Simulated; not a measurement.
Md87+, configuration [Ne] 3s2 3p2. Calculated with a radial shooting solver on a logarithmic mesh with Libxc functionals: non-relativistic Kohn-Sham, PBE, spin-polarised, spherical densities, point nucleus; open shells are filled with parallel spins first (spin-orbit coupling, left out, can overturn this in heavy ions); relativity is left out, which matters for an element this heavy.

Normalised radial functions P(r) = r R(r), r in bohr:

```
   r/bohr * 3s down (the largest magnitude, 3.08, reaches the edge; | marks zero)
0.0004969                             |*
0.0005558                             | *
0.0006167                             | *
0.0006898                             | *
0.0007654                             | *
0.0008561                             | *
0.0009499                             |  *
 0.001063                             |  *
 0.001179                             |  *
 0.001319                             |   *
 0.001463                             |   *
 0.001637                             |   *
 0.001816                             |    *
 0.002031                             |    *
 0.002272                             |     *
 0.002521                             |     *
  0.00282                             |      *
 0.003129                             |      *
   0.0035                             |       *
 0.003883                             |       *
 0.004343                             |        *
 0.004819                             |        *
  0.00539                             |        *
 0.005981                             |         *
  0.00669                             |         *
 0.007423                             |         *
 0.008303                             |         *
 0.009287                             |         *
  0.01031                             |        *
  0.01153                             |       *
  0.01279                             |      *
  0.01431                             |     *
  0.01587                             |   *
  0.01775                             | *
   0.0197                            *|
  0.02204                          *  |
  0.02445                       *     |
  0.02735                    *        |
  0.03059                 *           |
  0.03394               *             |
  0.03796             *               |
  0.04212             *               |
  0.04712             *               |
  0.05228               *             |
  0.05848                  *          |
  0.06489                       *     |
  0.07258                            *|
  0.08053                             |     *
  0.09007                             |           *
  0.09995                             |                 *
   0.1118                             |                      *
    0.125                             |                         *
   0.1387                             |                          *
   0.1552                             |                         *
   0.1722                             |                      *
   0.1926                             |                 *
   0.2137                             |             *
    0.239                             |         *
   0.2652                             |     *
   0.2967                             |  *
   0.3292                             | *
   0.3682                             |*
   0.4086                             *
    0.457                             *
```

3s down: eigenvalue -12535.9 eV, 2 radial nodes at r = 0.0191, 0.0732 bohr, <r> = 0.143 bohr, 90 % of the charge inside 0.206 bohr.

Run time: the calculation behind this needed 0.1 s of wall time on one thread (processor not recorded).
